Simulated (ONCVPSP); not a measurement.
PW91 ONCV dataset for francium (Fr), scalar-relativistic all-electron reference.

The input file (ONCVPSP 4.0.1):

```
# ATOM AND REFERENCE CONFIGURATION
# atsym  z   nc   nv     iexc    psfile
  Fr 87.00   13    3  -109134      upf
#
#   n    l    f
    1    0    2.00
    2    0    2.00
    2    1    6.00
    3    0    2.00
    3    1    6.00
    3    2   10.00
    4    0    2.00
    4    1    6.00
    4    2   10.00
    4    3   14.00
    5    0    2.00
    5    1    6.00
    5    2   10.00
    6    0    2.00
    6    1    6.00
    7    0    0.50
#
# PSEUDOPOTENTIAL AND OPTIMIZATION
# lmax
    2
#
#   l,   rc,      ep,       ncon, nbas, qcut
    0    3.35    0.00    4    8    3.00
    1    3.50    0.00    3    6    3.80
    2    2.80    0.16    4    8    3.80
#
# LOCAL POTENTIAL
# lloc, lpopt,  rc(5),   dvloc0
    2    5    2.80    0.00
#
# VANDERBILT-KLEINMAN-BYLANDER PROJECTORs
# l, nproj, debl
    0    3    3.20
    1    3    2.90
    2    0    2.90
#
# MODEL CORE CHARGE
# icmod, fcfact, rcfact
    1    0.20    0.00
#
# LOG DERIVATIVE ANALYSIS
# epsh1, epsh2, depsh
   -3.00    5.00    0.02
#
# OUTPUT GRID
# rlmax, drl
    6.00    0.01
#
# TEST CONFIGURATIONS
# ncnf
    4
# nvcnf
#   n    l    f
    3
    6    0    2.00
    6    1    6.00
    7    0    1.00
#
    3
    6    0    2.00
    6    1    6.00
    7    0    0.00
#
    4
    6    0    2.00
    6    1    6.00
    7    0    0.00
    7    1    1.00
#
    3
    6    0    2.00
    6    1    5.00
    7    0    1.00
#
```

Command:

```bash
oncvpsp.x < Fr.dat > Fr.out
```

Resulting log (shortened: citation, most of the input echo, consistency checks and plot data are left out):

```
ONCVPSP  (Optimized Norm-Conservinng Vanderbilt PSeudopotential)
scalar-relativistic version 4.0.1

#   n    l    f        energy (Ha)
    1    0    2.00    -3.7274973E+03
    2    0    2.00    -6.8197170E+02
    2    1    6.00    -5.7622444E+02
    3    0    2.00    -1.6829037E+02
    3    1    6.00    -1.3850304E+02
    3    2   10.00    -1.1049338E+02
    4    0    2.00    -4.0784240E+01
    4    1    6.00    -3.1039359E+01
    4    2   10.00    -2.0504461E+01
    4    3   14.00    -9.0687190E+00
    5    0    2.00    -8.2453821E+00
    5    1    6.00    -5.3686536E+00
    5    2   10.00    -2.2105368E+00
    6    0    2.00    -1.1396784E+00
    6    1    6.00    -5.4074018E-01
    7    0    0.50    -1.4671609E-01

Reference configufation results
  iterations    25
  all-electron total energy (Ha)   -2.42606193D+04

Begin loop to  construct optimized pseudo wave functions
and semi-local pseudopoentials for all angular momenta

   Wellstate for l =  0  n = 10
     eigenvalue =   3.0533
     asymptotic potential =   3.5533
     half-point radius =  5.3234

Calculating optimized projector #   1

 for l=   0

    Fraction of norm inside rc  0.987307
    Optimizing pswf for qcut=   3.00 a_B^-1,  ecut=   4.50 Ha
    Residual kinetic energy error=  7.50D-06 Ha

    Energy error per electron        Cutoff
         Ha          eV             Ha
         0.01000     0.27211        1.53
         0.00100     0.02721        2.17
         0.00010     0.00272        2.70
         0.00001     0.00027        4.03

Calculating optimized projector #   2

 for l=   0

    Fraction of norm inside rc  0.140638
    Optimizing pswf for qcut=   3.00 a_B^-1,  ecut=   4.50 Ha
    Residual kinetic energy error=  6.04D-05 Ha

    Energy error per electron        Cutoff
         Ha          eV             Ha
         0.01000     0.27211        1.23
         0.00100     0.02721        1.87
         0.00010     0.00272        4.03
         0.00001     0.00027       14.00

Calculating optimized projector #   3

 for l=   0

    Fraction of norm inside rc  0.189383
    Optimizing pswf for qcut=   3.00 a_B^-1,  ecut=   4.50 Ha
    Residual kinetic energy error=  7.39D-02 Ha

    Energy error per electron        Cutoff
         Ha          eV             Ha
         0.01000     0.27211        8.99
         0.00100     0.02721       24.79
         0.00010     0.00272       28.64
         0.00001     0.00027       34.34

   Wellstate for l =  1  n = 10
     eigenvalue =   2.3593
     asymptotic potential =   2.8593
     half-point radius =  6.3125

   Wellstate for l =  1  n = 12
     eigenvalue =   5.2593
     asymptotic potential =   5.7593
     half-point radius =  5.9529

Calculating optimized projector #   1

 for l=   1

    Fraction of norm inside rc  0.929429
    Optimizing pswf for qcut=   3.80 a_B^-1,  ecut=   7.21 Ha
    Residual kinetic energy error=  1.28D-07 Ha

    Energy error per electron        Cutoff
         Ha          eV             Ha
         0.01000     0.27211        2.36
         0.00100     0.02721        3.28
         0.00010     0.00272        3.99
         0.00001     0.00027        4.74

Calculating optimized projector #   2

 for l=   1

    Fraction of norm inside rc  0.148562
    Optimizing pswf for qcut=   3.80 a_B^-1,  ecut=   7.21 Ha
    Residual kinetic energy error=  6.70D-06 Ha

    Energy error per electron        Cutoff
         Ha          eV             Ha
         0.01000     0.27211        4.09
         0.00100     0.02721        5.06
         0.00010     0.00272        6.19
         0.00001     0.00027        7.62

Calculating optimized projector #   3

 for l=   1

    Fraction of norm inside rc  0.123397
    Optimizing pswf for qcut=   3.80 a_B^-1,  ecut=   7.21 Ha
    Residual kinetic energy error=  2.64D-02 Ha

    Energy error per electron        Cutoff
         Ha          eV             Ha
         0.01000     0.27211       10.20
         0.00100     0.02721       17.00
         0.00010     0.00272       30.60
         0.00001     0.00027       66.64

WARNING wellstate: moderately localized bound state found for n= 6 l=  2
WARNING scattering state with energy  0.05000000
WARNING will be used for the first projector

   Wellstate for l =  2  n =  7
     eigenvalue =   0.0500
     asymptotic potential =   0.5500
     half-point radius = 16.9475

Calculating optimized projector #   1

 for l=   2

    Fraction of norm inside rc  0.099375
    Optimizing pswf for qcut=   3.80 a_B^-1,  ecut=   7.21 Ha
    Residual kinetic energy error=  3.07D-06 Ha

    Energy error per electron        Cutoff
         Ha          eV             Ha
         0.01000     0.27211        1.53
         0.00100     0.02721        2.44
         0.00010     0.00272        3.46
         0.00001     0.00027        6.26

Construct Vanderbilt / Kleinmman-Bylander projectors

B matrix Hermiticity error, ll=   0
   1   2    6.0755E-05
   1   3   -3.6870E-04
   2   3    8.5392E-05

  Orthonormal projector coefficients  2.5400E+00 -4.6961E-01  4.1138E-01

B matrix Hermiticity error, ll=   1
   1   2   -1.6213E-04
   1   3   -3.5391E-04
   2   3   -1.2654E-04

  Orthonormal projector coefficients  1.5505E+00  3.6695E-01 -3.1616E-01

Model core correction analysis
  based on d2Exc/dn_idn_j

d2excae - all-electron derivatives

   -2.182395D-02   -1.698473D-02   -1.365104D-03
   -1.699726D-02   -1.874192D-02   -2.278759D-03
   -1.434268D-03   -2.518766D-03   -1.926051D-03

d2excps - pseudofunction derivatives with no core correction

   -3.998201D-02   -2.163246D-02   -3.081104D-03
   -2.164901D-02   -2.128761D-02   -2.651363D-03
   -3.153246D-03   -2.900036D-03   -2.117218D-03

rms 2nd derivative error    6.546042E-03

Polynomial model core charge

d2excps - pseudofunction derivatives with core correction

   -2.014161D-02   -1.523975D-02   -1.433182D-03
   -1.525211D-02   -1.810060D-02   -2.239923D-03
   -1.502312D-03   -2.479876D-03   -1.955752D-03

rms 2nd derivative error    1.018998E-03

Pseudoatom total energy  -19.898649

Diagnostic tests using Vanderbilt-Kleinman-Bylander pseudopotentials
  1 or more projectors used as specified by nproj input data

   l    rcore       rmatch      e in        delta e   norm test  slope test

   0   3.3648674   3.4670320  -1.1396784   0.0000003   1.0000987   1.0000908
   0   3.3648674   3.4670320  -0.1467161   0.0000002   1.0000113   1.0000091
   0   3.3648674   3.4670320   3.0532839   0.0000393   1.0001410   1.0001410

   1   3.5087612   3.6152948  -0.5407402   0.0000001   1.0000437   1.0000442
   1   3.5087612   3.6152948   2.3592598  -0.0000212   1.0000783   1.0000783
   1   3.5087612   3.6152948   5.2592598  -0.0002117   1.0004544   1.0004544

   2   2.8120855   2.8974666   0.0500000   0.0000007   1.0000005   1.0000005

 Testing for bound ghosts
   n   l    E NL Schr. Eq   E Basis Diag.   E Cutoff

   1   0       -1.139678       -1.139678     31.10
   2   0       -0.146716       -0.141930     31.10

   2   1       -0.540740       -0.540721     18.21

 Testing for highly-localized positive-energy ghosts
       l    <radius>/rc     E Basis Diag.   E Cutoff

Test configuration 0

   n   l     f        eae           eps        diff
   1   0  2.0000-3727.49733761
   2   0  2.0000 -681.97170011
   2   1  6.0000 -576.22444061
   3   0  2.0000 -168.29037414
   3   1  6.0000 -138.50303793
   3   2 10.0000 -110.49338486
   4   0  2.0000  -40.78424010
   4   1  6.0000  -31.03935891
   4   2 10.0000  -20.50446056
   4   3 14.0000   -9.06871904
   5   0  2.0000   -8.24538208
   5   1  6.0000   -5.36865363
   5   2 10.0000   -2.21053682
   6   0  2.0000   -1.13967843   -1.13967809    3.39D-07
   6   1  6.0000   -0.54074018   -0.54074010    7.68D-08
   7   0  0.5000   -0.14671609   -0.14671594    1.50D-07

    Total energies and differences
      AE_ref= -2.42606193D+04  AE_tst= -2.42606193D+04  dif=  0.00D+00
      PS_ref= -1.98986487D+01  PS_tst= -1.98986487D+01  dif= -2.13D-14
      PSP excitation error=  2.13D-14

Test configuration 1

   n   l     f        eae           eps        diff
   1   0  2.0000-3727.40560095
   2   0  2.0000 -681.87998093
   2   1  6.0000 -576.13272828
   3   0  2.0000 -168.19864458
   3   1  6.0000 -138.41130973
   3   2 10.0000 -110.40165603
   4   0  2.0000  -40.69252045
   4   1  6.0000  -30.94764360
   4   2 10.0000  -20.41274885
   4   3 14.0000   -8.97700843
   5   0  2.0000   -8.15373104
   5   1  6.0000   -5.27703887
   5   2 10.0000   -2.11900054
   6   0  2.0000   -1.04831745   -1.04810315    2.14D-04
   6   1  6.0000   -0.45040659   -0.45046619   -5.96D-05
   7   0  1.0000   -0.07999638   -0.07998691    9.47D-06

    Total energies and differences
      AE_ref= -2.42606193D+04  AE_tst= -2.42606756D+04  dif= -5.63D-02
      PS_ref= -1.98986487D+01  PS_tst= -1.99549299D+01  dif= -5.63D-02
      PSP excitation error= -1.82D-07

Test configuration 2

   n   l     f        eae           eps        diff
   1   0  2.0000-3727.60150159
   2   0  2.0000 -682.07582761
   2   1  6.0000 -576.32855736
   3   0  2.0000 -168.39451416
   3   1  6.0000 -138.60717568
   3   2 10.0000 -110.59752375
   4   0  2.0000  -40.88835991
   4   1  6.0000  -31.14347111
   4   2 10.0000  -20.60856635
   4   3 14.0000   -9.17282261
   5   0  2.0000   -8.34937782
   5   1  6.0000   -5.47258725
   5   2 10.0000   -2.31433432
   6   0  2.0000   -1.24296291   -1.24333931   -3.76D-04
   6   1  6.0000   -0.64208660   -0.64201279    7.38D-05

    Total energies and differences
      AE_ref= -2.42606193D+04  AE_tst= -2.42605262D+04  dif=  9.31D-02
      PS_ref= -1.98986487D+01  PS_tst= -1.98055373D+01  dif=  9.31D-02
      PSP excitation error= -1.46D-05

Test configuration 3

   n   l     f        eae           eps        diff
   1   0  2.0000-3727.46089313
   2   0  2.0000 -681.93529547
   2   1  6.0000 -576.18801951
   3   0  2.0000 -168.25402606
   3   1  6.0000 -138.46668768
   3   2 10.0000 -110.45703485
   4   0  2.0000  -40.74791133
   4   1  6.0000  -31.00302776
   4   2 10.0000  -20.46812819
   4   3 14.0000   -9.03238887
   5   0  2.0000   -8.20904931
   5   1  6.0000   -5.33229422
   5   2 10.0000   -2.17413621
   6   0  2.0000   -1.10342758   -1.10328756    1.40D-04
   6   1  6.0000   -0.50358611   -0.50313515    4.51D-04
   7   1  1.0000   -0.04695697   -0.04696638   -9.41D-06

    Total energies and differences
      AE_ref= -2.42606193D+04  AE_tst= -2.42606167D+04  dif=  2.57D-03
      PS_ref= -1.98986487D+01  PS_tst= -1.98962051D+01  dif=  2.44D-03
      PSP excitation error=  1.24D-04

Test configuration 4

   n   l     f        eae           eps        diff
   1   0  2.0000-3727.76762151
   2   0  2.0000 -682.24028816
   2   1  6.0000 -576.49318231
   3   0  2.0000 -168.55803589
   3   1  6.0000 -138.77070539
   3   2 10.0000 -110.76105071
   4   0  2.0000  -41.05116879
   4   1  6.0000  -31.30620006
   4   2 10.0000  -20.77120500
   4   3 14.0000   -9.33537131
   5   0  2.0000   -8.51002511
   5   1  6.0000   -5.63270720
   5   2 10.0000   -2.47251513
   6   0  2.0000   -1.37996529   -1.38426428   -4.30D-03
   6   1  5.0000   -0.75803466   -0.76026446   -2.23D-03
   7   0  1.0000   -0.27499716   -0.27489468    1.02D-04

    Total energies and differences
      AE_ref= -2.42606193D+04  AE_tst= -2.42600754D+04  dif=  5.44D-01
      PS_ref= -1.98986487D+01  PS_tst= -1.93534284D+01  dif=  5.45D-01
      PSP excitation error= -1.37D-03
```

The run took about 6.9 s on one core of a shared server CPU.
